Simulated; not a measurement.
Trial structure: CH4Cl2Si2, drawn as [CH][SiH2][SiH](Cl)Cl.

```xyz
9

C     -1.7173     1.0580     0.7124
Cl     1.7375    -0.4897     2.0331
Cl     1.9908     1.4734    -0.7549
Si     1.2482    -0.3310     0.0038
Si    -0.9721    -0.3721    -0.2275
H     -1.3137     2.0114     0.3141
H      1.8392    -1.4565    -0.7351
H     -1.4962    -1.6378     0.3063
H     -1.3163    -0.2557    -1.6522
```
Charge 0, spin multiplicity 1.

Task: What does the optimisation end at, by PBE0/def2-TZVP, restricted?

Result: After 26 energy evaluations the energy has fallen by 83.3 kcal/mol and it rearranges, SMILES [SiH2]=C[SiH](Cl)Cl. Against the intended bonding: No longer counted as bonds: Si4–Si5 (2.23 → 3.07 Å). Newly counted as bonds: C1–Si4 (3.35 → 1.81 Å). The end point (Cs): minimum.

Final geometry:
Distances (Å): C1–Si4 1.812, C1–Si5 1.703, C1–H6 1.087, Cl2–Si4 2.055, Cl3–Si4 2.055, Si4–H7 1.478, Si5–H8 1.477, Si5–H9 1.479; angles (°): Si4–C1–Si5 121.4, Si4–C1–H6 119.1, Si5–C1–H6 119.4, C1–Si4–Cl2 111.7, C1–Si4–Cl3 111.7, C1–Si4–H7 111.4, Cl2–Si4–Cl3 106.7, Cl2–Si4–H7 107.6, Cl3–Si4–H7 107.6, C1–Si5–H8 121.8, C1–Si5–H9 123.7, H8–Si5–H9 114.5.

Bonds are judged by distance (1.2 times the sum of covalent radii, 1.32 for bridging hydrogen, 1.5 where pieces are held stiffly; atoms across a flat four-ring of two O, N, S or halogen bridges, and doubly bridged s-block atoms, are not joined).
